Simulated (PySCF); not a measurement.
Geometry (Å), atoms numbered from 1 in this order:
```xyz
13

Ta    0.003   -0.004    0.002
C    -0.015   -0.013    2.131
O    -0.028   -0.018    3.288
C     0.019    0.007   -2.128
O     0.030    0.015   -3.284
C     2.133   -0.004    0.016
O     3.289   -0.004    0.024
C    -2.127   -0.007   -0.018
O    -3.283   -0.009   -0.032
C    -0.001    2.126    0.014
O    -0.005    3.282    0.021
C     0.006   -2.133   -0.005
O     0.010   -3.290   -0.007
```

Total charge -1.

Geometry: PBE0-D3(BJ)/def2-SVP; GIAO absolute shieldings from PySCF 2.14, gas phase, scalar relativity only through the core potential, averaged over equivalent atoms.

At PBE0/pcSseg-1 (def2-TZVP on Ta) (244 basis functions, 89 s wall time on 1 thread of an Arm Neoverse V1, shared host):
```
              atoms  σ (ppm)
C2/C4/C6/C8/C10/C12    -39.4
O3/O5/O7/O9/O11/O13    -75.3
```

**Question.** What do these become at B3LYP/pcSseg-1 (def2-TZVP on Ta)?

**Answer.** 
```csv
atoms,σ at B3LYP/pcSseg-1 (def2-TZVP on Ta),change
C2/C4/C6/C8/C10/C12,-44.6,-5.2
O3/O5/O7/O9/O11/O13,-76.8,-1.5
```

The largest change is at C2/C4/C6/C8/C10/C12 (carbon bonded to O, Ta). Cost: 244 basis functions, 61 s wall time on 1 thread of an Arm Neoverse V1, shared host.

Ta is described by an effective core potential, so it has no shielding of its own here; spin–orbit effects on the atoms bonded to it, which can be large, are absent, and the values of these neighbours are rough.
